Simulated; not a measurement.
Computed with an electronic-structure code on PBE0-D4/def2-TZVP structures; ΔE is electronic, products minus reactants. CBS: MP2 limit from def2 TZ/QZ plus the TZ coupled-cluster correction, frozen cores. This one scheme is used for every species. Functionals use def2-TZVPP. For Se outer-core shells are correlated without core-valence functions, which leaves a few kJ/mol of doubt a bond. Scalar relativity is left out up to krypton. Each species was taken in one conformer, which may not be the lowest.

`F[SiH2]OC[SeH]` + `NBO` → `NB(O)[SeH]` + `CO[SiH2]F`  (formal exchange of groups at the Se–C bond)

CCSD(T)/CBS gives -0.83 eV.

(1) Another level gave -0.82 eV. Which?
A. PBE0-D4/def2-TZVPP
B. HF/def2-TZVPP
C. revPBE-D4/def2-TZVPP
D. r2SCAN0/def2-TZVPP

(2) What do rigid-rotor, harmonic-oscillator terms from PBE0-D4/def2-TZVP frequencies (298.15 K, 1 bar) make of the CCSD(T)/CBS value? (An estimate is asked.)

Largest T1 diagnostic among the species: 0.012.

Answers

(1) A. PBE0-D4 -0.82, revPBE-D4 -0.76, r2SCAN0 -0.86, HF/def2-TZVPP -0.91 eV.

(2) Computed: ΔZPE = +0.02 eV, ΔH = -0.79 eV, ΔS = 10 J/(mol·K), ΔG = -0.82 eV. Modes under 50 cm⁻¹ make the entropy rough.

From BLYP to BHLYP (50 % exact exchange), in def2-TZVPP and without D4, ΔE moves by −0.10 eV. In def2-TZVPP, CCSD(T) changes the Hartree–Fock value by +0.09 eV (the triples alone add +0.02 eV) and MP2 changes it by +0.07 eV.

CCSD(T)/CBS has its own doubt, a few kJ/mol and more with outer-core shells, so smaller differences from it don't rank the levels.

Wall times of runs on species here (7 to 10 atoms): revPBE-D4/def2-TZVPP single point (4 runs), 1.3 to 8.5 s each; PBE0-D4/def2-TZVPP single point (4 runs), 1.8 to 3.4 s each; PBE0-D4/def2-TZVP relaxation (4 runs), 15 to 52 s each; PBE0-D4/def2-TZVP vibrational analysis (4 runs), 62 s to 2.2 min each. They ran on 2 to 4 threads of Intel Xeon Platinum 8488C or Intel Xeon Platinum 8581C (where recorded). Some hosts were shared, so the times are rough. The program was a development build.
